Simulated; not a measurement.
Input:

Input:
```yaml
crystal:
  periodic: [false, false, false]
  atoms:
    - {symbol: Sn, position_ang: [0.02705705, -0.00874175, -0.00653606]}
    - {symbol: O, position_ang: [1.83072166, -0.59148011, -0.44223963]}
    - {symbol: F, position_ang: [-0.75924037, -0.37420131, 1.63564268]}
    - {symbol: F, position_ang: [-1.01838471, 0.94852667, -1.20622937]}
basis:
  gaussian:
    orbitals: def2-TZVPD
hamiltonian:
  xc: {name: B2PLYP}
total_charge: 1
magnetization: {spin_polarized: true, initial_magnetization: 1}
correlation: {electrons: outside_noble_gas}
```

Question: Which total energy does the run end on?

Answer: -488.53095 Eh (B2PLYP/def2-TZVPD). The basis has 176 functions.
